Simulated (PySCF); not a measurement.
The vertical singlet excitations below were computed for one of the candidates. Method used: TDDFT PBE0/def2-SVPD, vertical, gas phase, core orbitals frozen in the response (PySCF). Geometries: GFN2-xTB, one conformer each.

```tsv
state	E (eV)	λ (nm)	f
S1	5.59	222.0	0.0024
S2	5.67	218.5	0.043
S3	6.00	206.6	0.0000
S4	6.06	204.7	0.0059
S5	6.40	193.6	0.211
S6	7.10	174.7	0.021
```

Orbital energies (eV): HOMO-3 -8.89, HOMO-2 -8.81, HOMO-1 -8.53, HOMO -8.29, LUMO -1.64, LUMO+1 0.40, LUMO+2 0.70.

Task: Which candidate is it?
A. `C=C1[C@@H](F)[C@H](Cl)[C@@H]1Cl`
B. `C=C(F)C/C=C\F`
C. `C#CC[C@H](F)[SiH2]C`

Result: A. Its S1, at 5.59 eV, is the lowest among the candidates; the nearest of the others has S1 at 6.52 eV. S1 is HOMO-1→LUMO (85%), HOMO→LUMO (11%). Löwdin shares by element: HOMO carbon 56% or more, chlorine 20% or more (atoms not listed hold the other 25%); LUMO carbon 52% or more, chlorine 13% or more (atoms not listed hold the other 35%). At the same level the other candidates give, for their lowest levels:
- `C=C(F)C/C=C\F`: 6.52 eV (f 0.136); 6.71 eV (f 0.019); 6.99 eV (f 0.016); 7.26 eV (f 0.038); 7.57 eV (f 0.239); T1 4.40 eV; HOMO -7.47, LUMO -0.11 eV
- `C#CC[C@H](F)[SiH2]C`: 6.66 eV (f 0.000); 6.91 eV (f 0.008); 6.97 eV (f 0.001); 7.40 eV (f 0.026); 7.47 eV (f 0.008); T1 5.41 eV; HOMO -7.87, LUMO 0.42 eV
Triplets come from the Tamm–Dancoff approximation.

Run times: 3 timed runs behind this (TDDFT PBE0/def2-SVPD; inputs of 13 to 16 atoms) took 27 to 87 s of wall time each, on one thread of Arm Neoverse V1 or Arm Neoverse V2 (where recorded). Some hosts were shared, so the times are rough.
